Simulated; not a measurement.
Results of a calculation; reference values are marked as such.
Q: Fm+, configuration [Rn] 5f12 7s1. Code: a radial shooting solver on a logarithmic mesh with Libxc functionals. Model: Dirac Kohn-Sham, exchange-only PBE, spin-unpolarised, spherical densities, point nucleus; open shells are shared between the two j in proportion to 2j + 1. Some entries of the table are withheld. Estimate them.

orbital     occ.  eigenvalue (eV)  <r> (bohr)  <1/r> (bohr^-1)
1s1/2          2        -142574.6     0.01196            145.0
2s1/2          2        -27511.57     0.04936            37.36
2p1/2          2              (1)     0.03948            37.16
2p3/2          4              (2)     0.05089            25.12
3s1/2          2        -7125.484      0.1292            13.41
3p1/2          2        -6705.484      0.1208            13.27
3p3/2          4        -5326.434      0.1412            10.07
3d3/2          4        -4691.075      0.1211            9.977
3d5/2          6        -4426.669      0.1270            9.396
4s1/2          2        -1902.654      0.2788            5.744
4p1/2          2        -1709.582      0.2759            5.619
4p3/2          4        -1335.206      0.3148            4.523
4d3/2          4        -1037.586      0.3084            4.351
4d5/2          6        -971.2740      0.3195            4.146
4f5/2          6        -579.0363      0.3023            3.908
4f7/2          8        -560.6190      0.3076            3.831
5s1/2          2        -440.4621      0.5667            2.605
5p1/2          2        -361.1583      0.5841            2.487
5p3/2          4        -264.1757      0.6659            2.067
5d3/2          4        -149.9624      0.7281            1.847
5d5/2          6        -135.6610      0.7561            1.764
6s1/2          2         -65.3927       1.254            1.077
6p1/2          2         -42.0332       1.403           0.9499
6p3/2          4         -27.4230       1.696           0.7610
5f5/2    5.14286         -11.5631         (3)            1.228
5f7/2    6.85714          -9.6090         (4)            1.183
7s1/2          1          -9.0790       3.567           0.3505

A: 
(1) 2p1/2 eigenvalue (eV): -26579.83
(2) 2p3/2 eigenvalue (eV): -20723.24
(3) 5f5/2 <r> (bohr): 1.103
(4) 5f7/2 <r> (bohr): 1.151

The calculation behind this needed 0.26 s of wall time on one thread (processor not recorded).
